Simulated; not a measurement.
A set of 12 reactions (substitution), with CCSD(T)/CBS values in kJ/mol:

| reaction | ΔE |
| --- | --- |
| `[CH3][SnH2][SeH]` + `CS[Si]S` → `CS[Si]SC` + `[SeH][SnH3]` | 71.5 |
| `OBCCBr` + HCl → `OBCCl` + `CBr` | 21.1 |
| `CC[O][SnH]([CH3])[F]` + `O=CO` → `CCOC=O` + `[CH3][SnH]([OH])[F]` | -14.1 |
| `C=CCCCCCC` + H₂S → `C=CCCS` + `CCCC` | 9.2 |
| `N#C[SiH2]N[SiH3]` + `O[SiH3]` → `N#CO[SiH3]` + `[SiH3]N[SiH3]` | 135.5 |
| `CC[NH][AlH2]` + `FC1NCO1` → `CN1COC1F` + `C[NH][AlH2]` | 26.0 |
| `CC=C1CC1` + `[OH][Ge][SH]` → `C[S][Ge][OH]` + `C=C1CC1` | 22.3 |
| `O=C([SiH3])S` + `[AsH3]` → `O=C([SiH3])[AsH2]` + H₂S | 23.2 |
| `CN([SiH3])[SiH2]Cl` + `C1=CN1` → `CN1C=C1` + `[SiH3]N[SiH2]Cl` | -20.2 |
| `CC[O][SnH]([CH3])[F]` + `[OH][Al]([Cl])[Cl]` → `CC[O][Al]([Cl])[Cl]` + `[CH3][SnH]([OH])[F]` | 2.2 |
| `CS/C(C)=C/C(C)=O` + `OB(Cl)Cl` → `CC1=CC(C)=[O+][B-](Cl)(Cl)O1` + CH₃SH | -49.1 |
| `CC(I)CI` + `[NH2][Zn][OH]` → `C[O][Zn][NH2]` + `ICCI` | 79.3 |

Isolated molecules relaxed with PBE0-D4/def2-TZVP; ΔE leaves out vibrations. CBS: MP2 limit from def2 TZ/QZ plus the TZ coupled-cluster correction, frozen cores. This one scheme is used for every species. DFT in def2-TZVPP. B3LYP here is the variant with VWN-RPA as its local correlation; programs differ in this. Elements past krypton have def2 core potentials. For As, Br, Ge, I, Se, Sn outer-core shells are correlated without core-valence functions, which leaves a few kJ/mol of doubt a bond. Scalar relativity is left out up to krypton. Each species was taken in one conformer, which may not be the lowest.

(1) Give the mean, mean absolute and largest difference (level minus CCSD(T)/CBS, kJ/mol) for: PBE-D4, r2SCAN-D4, PBE0-D4, B3LYP-D4, ωB97X-V, ωB97M-V, HF/def2-TZVPP, SCS-MP2/def2-TZVPP, CCSD/def2-TZVPP, CCSD(T)/def2-TZVPP, HF/def2-QZVPP, MP2/def2-QZVPP, MP2/CBS(def2), CCSD/CBS(def2). (Estimate.)

The largest T1 diagnostic in the set is 0.017, for `O=C([SiH3])S` (customary mark 0.02).

CCSD(T)/CBS is a level of theory with its own doubt, and the functionals carry their triple-zeta basis error, so these figures describe this set and don't rank the functionals.

Results:

(1) The calculation gave: 
| level | mean | mean absolute | largest |
| --- | --- | --- | --- |
| PBE-D4 | -4.2 | 6.4 | -24.3 |
| r2SCAN-D4 | -3.9 | 5.7 | -16.9 |
| PBE0-D4 | -3.9 | 5.7 | -19.8 |
| B3LYP-D4 | -4.6 | 5.9 | -17.1 |
| ωB97X-V | -4.3 | 5.5 | -15.1 |
| ωB97M-V | -2.7 | 3.8 | -10.6 |
| HF/def2-TZVPP | -6.6 | 7.6 | -29.7 |
| SCS-MP2/def2-TZVPP | 0.1 | 1.9 | 7.9 |
| CCSD/def2-TZVPP | -0.7 | 2.7 | -7.7 |
| CCSD(T)/def2-TZVPP | -0.5 | 2.0 | -4.6 |
| HF/def2-QZVPP | -6.6 | 7.7 | -29.8 |
| MP2/def2-QZVPP | 2.1 | 2.7 | 8.8 |
| MP2/CBS(def2) | 2.3 | 3.3 | 10.7 |
| CCSD/CBS(def2) | -0.2 | 1.3 | -3.3 |

Wall-clock times of runs on species here (2 to 24 atoms): PBE-D4/def2-TZVPP single point (45 runs), 0.2 to 14 s each on 2 to 5 threads, plus one NVIDIA H100 GPU for 5 of the runs; B97M-V/def2-TZVPP single point (35 runs), 0.55 to 15 s each on 2 to 5 threads, plus one NVIDIA H100 GPU for 3 of the runs; CCSD(T)/def2-QZVPP single point (9 runs), 0.95 s to 8 min each on 2 to 4 threads, plus one NVIDIA H100 GPU for 4 of the runs; PBE0-D4/def2-TZVP vibrational analysis (32 runs), 1.5 s to 3.7 min each on 2 to 4 threads, plus one NVIDIA H100 GPU for one of the runs. They ran on various AMD EPYC, Arm Neoverse and Intel Xeon processors (where recorded). Some hosts and some GPUs were shared, so the times are rough. The program was a development build.
